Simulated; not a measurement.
Dy+, 65 electrons, occupied as [Xe] 4f10 6s1. Calculated with a radial shooting solver on a logarithmic mesh with Libxc functionals: scalar-relativistic Kohn-Sham, PBE, spin-unpolarised, spherical densities, point nucleus.

Radial electron density D(r) = 4 pi r^2 rho(r):

```
   r/bohr * D(r) (the largest magnitude, 115, reaches the edge; | marks zero)
 0.003137 |           *
  0.00432 |                  *
 0.005901 |                         *
 0.008062 |                                 *
   0.0111 |                                       *
  0.01517 |                                         *
  0.02089 |                                      *
  0.02854 |                                    *
  0.03899 |                                         *
  0.05369 |                                                    *
  0.07335 |                                                      *
    0.101 |                                            *
    0.138 |                                           *
   0.1885 |                                                 *
   0.2596 |                                 *
   0.3547 |                     *
   0.4884 |                         *
   0.6673 |                  *
   0.9116 |        *
    1.255 |     *
    1.715 |  *
    2.362 |*
    3.227 *
    4.408 *
     6.07 *
    8.293 *
```

D(r) has 4 maxima, at r = 0.0146, 0.0651, 0.181, 0.496 bohr, and minima at 0.0279, 0.119, 0.355 bohr, inside which lie 1.93, 11.10, 29.50 electrons.

Run time: the calculation behind this needed 0.2 s (wall time) on one thread (processor not recorded).
